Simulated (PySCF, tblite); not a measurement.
Isomers of C5H12Si, one GFN2-xTB conformer each. Single-point energies are computed at PBE0/pcSseg-1 (PySCF, gas phase, no added dispersion term), electronic only.

Problem. Rank them by PBE0/pcSseg-1 energy, lowest first (kJ/mol).
A. `[CH3:1][C@H:2]1[CH2:3][Si@@H:4]([CH3:5])[CH2:6]1` with C1–C2–C3–Si4 135°, C2–C3–Si4–C5 -125°, C3–Si4–C6–C2 10°, C1–C2–C6–Si4 -135°
B. `[CH3:1][CH:2]([CH3:3])[SiH:4]1[CH2:5][CH2:6]1` with C1–C2–Si4–C5 88°
C. `[CH3:1]/[CH:2]=[C:3](/[CH3:4])[CH2:5][SiH3:6]` with C2–C3–C5–Si6 88°
D. `[CH3:1][CH:2]([CH3:3])[C@H:4]1[CH2:5][SiH2:6]1` with C1–C2–C4–C5 76°
E. `[CH3:1]/[CH:2]=[C:3](\[CH3:4])[CH2:5][SiH3:6]` with C2–C3–C5–Si6 -100°
F. `[CH3:1][CH2:2][C@@H:3]1[CH2:4][C@H:5]1[SiH3:6]` with C1–C2–C3–C4 154°
G. `[CH2:1]=[C:2]([CH3:3])[SiH:4]([CH3:5])[CH3:6]` with C1–C2–Si4–C5 -120°

Solution. G (0.0), A (6.2), C (58.5), E (66.3), F (78.9), B (87.0), D (100.8).

As drawn, the lowest has a C=C bond outside aromatic rings, which the highest lacks; the highest has a three-membered ring, which the lowest lacks. Neighbours about 10 kJ/mol apart or less (C=C(C)[SiH](C)C and C[C@H]1C[Si@@H](C)C1; C/C=C(/C)C[SiH3] and C/C=C(\C)C[SiH3]; CC[C@@H]1C[C@H]1[SiH3] and CC(C)[SiH]1CC1) can change places with a better method, another conformer or zero-point energy. C/C=C(/C)C[SiH3] and C/C=C(\C)C[SiH3] are stereoisomers, 7.8 kJ/mol apart in the conformers taken. GFN2-xTB itself gives, in the same order: 71.9, 22.8, 3.5, 5.7, 0.0, 118.6, 72.0. GFN2-xTB puts CC[C@@H]1C[C@H]1[SiH3] lowest instead; measured from each level's own lowest isomer, the values differ by up to 78.9 kJ/mol (CC[C@@H]1C[C@H]1[SiH3]: 0.0 against 78.9).

Problem. Which frontier levels, dipoles and rotational constants go with these structures?

Solution. 
| SMILES | HOMO (eV, PBE0/pcSseg-1) | LUMO (eV) | dipole (D) | A, B, C (MHz) |
| --- | --- | --- | --- | --- |
| C=C(C)[SiH](C)C | -7.36 | 0.16 | 0.68 | 3445, 1844, 1740 |
| C[C@H]1C[Si@@H](C)C1 | -7.65 | 1.14 | 0.45 | 5638, 1683, 1629 |
| C/C=C(/C)C[SiH3] | -6.51 | 0.64 | 0.44 | 3262, 1990, 1406 |
| C/C=C(\C)C[SiH3] | -6.43 | 0.50 | 0.55 | 5181, 1419, 1294 |
| CC[C@@H]1C[C@H]1[SiH3] | -7.85 | 0.98 | 0.81 | 4874, 1558, 1281 |
| CC(C)[SiH]1CC1 | -6.61 | 0.88 | 0.78 | 5156, 1720, 1472 |
| CC(C)[C@H]1C[SiH2]1 | -6.66 | 0.42 | 0.09 | 4856, 1846, 1459 |

Problem. What happens when harmonic zero-point energies from GFN2-xTB frequencies are added?

Solution. 
| SMILES | ZPE (kJ/mol) | electronic (kJ/mol) | with ZPE (kJ/mol) |
| --- | --- | --- | --- |
| C=C(C)[SiH](C)C | 396.0 | 0.0 | 0.0 |
| C[C@H]1C[Si@@H](C)C1 | 405.9 | 6.2 | 16.2 |
| C/C=C(/C)C[SiH3] | 388.9 | 58.5 | 51.4 |
| C/C=C(\C)C[SiH3] | 388.0 | 66.3 | 58.4 |
| CC[C@@H]1C[C@H]1[SiH3] | 394.5 | 78.9 | 77.5 |
| CC(C)[SiH]1CC1 | 405.5 | 87.0 | 96.6 |
| CC(C)[C@H]1C[SiH2]1 | 400.8 | 100.8 | 105.7 |

The zero-point energies span 17.9 kJ/mol. The order is unchanged.

Wall-clock times with 18 atoms in the input: PBE0/pcSseg-1 NMR shielding in PySCF (7 runs), 17 to 52 s each. They ran on one thread of Arm Neoverse N1 or Arm Neoverse V2. Each time covers all that its run computed. The hosts were shared with other jobs.
